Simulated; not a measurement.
All-electron atom: Hs V in [Hg] 5f14 6p5 6d4 7d1 (not the ground configuration).

Method: Dirac Kohn-Sham, LDA (Slater exchange, Perdew-Wang correlation), spin-unpolarised, spherical densities, finite nucleus; open shells fill j = l - 1/2 first; Fermi nuclear charge, rms radius 5.97 fm (estimated from 0.836 A^(1/3) + 0.57 fm); computed with a radial shooting solver on a logarithmic mesh with Libxc functionals.

Energy parts (hartree):
total: -42834.9709
kinetic: 58781.8965
electron-nucleus: -116273.9749
Hartree: 15287.2938
exchange-correlation: -630.1863

Orbitals (lengths in bohr, moments of r in powers of bohr):
orbital  occ.  eigenvalue (hartree)      <r>      <r^2>
1s1/2       2             -6372.416  0.01053  0.0001603
2s1/2       2             -1273.393  0.04322   0.002292
2p1/2       2             -1238.893  0.03388   0.001499
2p3/2       4             -914.6723  0.04655   0.002648
3s1/2       2             -338.7582   0.1139    0.01505
3p1/2       2             -322.0130   0.1057    0.01320
3p3/2       4             -244.2956   0.1283    0.01918
3d3/2       4             -217.8729   0.1095    0.01409
3d5/2       6             -203.9746   0.1158    0.01562
4s1/2       2             -95.81005   0.2448    0.06790
4p1/2       2             -87.72136   0.2405    0.06612
4p3/2       4             -65.90528   0.2824    0.09067
4d3/2       4             -53.21353   0.2743    0.08666
4d5/2       6             -49.55438   0.2857    0.09378
4f5/2       6             -32.84316   0.2655    0.08153
4f7/2       8             -31.78343   0.2709    0.08470
5s1/2       2             -25.15411   0.4879     0.2666
5p1/2       2             -21.61603   0.4976     0.2785
5p3/2       4             -15.53416   0.5823     0.3808
5d3/2       4             -10.36320   0.6221     0.4391
5d5/2       6              -9.48545   0.6488     0.4773
6s1/2       2              -5.67236    1.022      1.163
6p1/2       2              -4.46841    1.099      1.351
5f5/2       6              -3.51463   0.7878     0.7268
5f7/2       8              -3.34748   0.8074     0.7639
6p3/2       3              -3.29546    1.322      1.952
6d3/2       4              -1.90000    1.661      3.112
6d5/2       0              -1.79291    1.741      3.416
7s1/2       0              -1.72154    2.242      5.572
7p1/2       0              -1.39696    2.514      7.017
7p3/2       0              -1.17428    2.935      9.545
7d3/2       1              -0.80261    3.766      15.75
7d5/2       0              -0.77876    3.877      16.70
6f5/2       0              -0.77627    3.079      10.71
6f7/2       0              -0.76872    3.123      11.01

The highest occupied level is 7d3/2 at -21.840 eV. The configuration is held as typed, so some empty levels lie below it. The density falls to 0.001 e/bohr^3 at r = 4.56 bohr.

Run time: the calculation behind this took 0.2 s on one thread (processor not recorded).
